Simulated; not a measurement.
Species: At2+. Configuration: [Xe] 4f14 5d9.75 6s2 6p3 5f0.25 (fractional occupations, a model configuration).

Method: Dirac Kohn-Sham, exchange-only B88, spin-unpolarised, spherical densities, finite nucleus; open shells are shared between the two j in proportion to 2j + 1; Fermi nuclear charge, rms radius 5.5391 fm; computed with a radial shooting solver on a logarithmic mesh with Libxc functionals.

Energy parts (hartree):
total: -22914.5414
kinetic: 27020.9724
electron-nucleus: -58214.1043
Hartree: 8689.9898
exchange: -411.3992

Orbitals (lengths in bohr, moments of r in powers of bohr):
\begin{tabular}{lrrr}
orbital & occ. & eigenvalue (hartree) & <r^4> \\ \hline
1s1/2 & 2 & -3516.932 & 2.957e-07 \\
2s1/2 & 2 & -637.6616 & 0.00004169 \\
2p1/2 & 2 & -613.6088 & 0.00002433 \\
2p3/2 & 4 & -518.0457 & 0.00004100 \\
3s1/2 & 2 & -156.1213 & 0.001496 \\
3p1/2 & 2 & -145.1454 & 0.001286 \\
3p3/2 & 4 & -123.6036 & 0.001885 \\
3d3/2 & 4 & -105.6017 & 0.001222 \\
3d5/2 & 6 & -101.0708 & 0.001368 \\
4s1/2 & 2 & -37.32813 & 0.03198 \\
4p1/2 & 2 & -32.49765 & 0.03331 \\
4p3/2 & 4 & -27.11670 & 0.04776 \\
4d3/2 & 4 & -19.25432 & 0.05337 \\
4d5/2 & 6 & -18.25080 & 0.05925 \\
4f5/2 & 6 & -8.00385 & 0.07877 \\
4f7/2 & 8 & -7.76507 & 0.08321 \\
5s1/2 & 2 & -7.56810 & 0.6904 \\
5p1/2 & 2 & -5.83754 & 0.8909 \\
5p3/2 & 4 & -4.73629 & 1.320 \\
5d3/2 & 3.9 & -2.26513 & 3.001 \\
5d5/2 & 5.85 & -2.11897 & 3.425 \\
5f5/2 & 0.107143 & -0.20791 & 1142 \\
5f7/2 & 0.142857 & -0.20642 & 1200 \\
6s1/2 & 2 & -1.37302 & 22.67 \\
6p1/2 & 1 & -0.95419 & 41.92 \\
6p3/2 & 2 & -0.81186 & 64.48 \\
\end{tabular}

The highest occupied level is 5f7/2 at -5.617 eV. The electron density at the nucleus is 3.505e+06 e/bohr^3. Summed over all electrons, <r^2> = 59.76 bohr^2, which gives a Langevin (diamagnetic) susceptibility term of -47.3 x 10^-6 cm^3/mol.

The run behind this took 0.19 s (wall time) on one thread (processor not recorded).
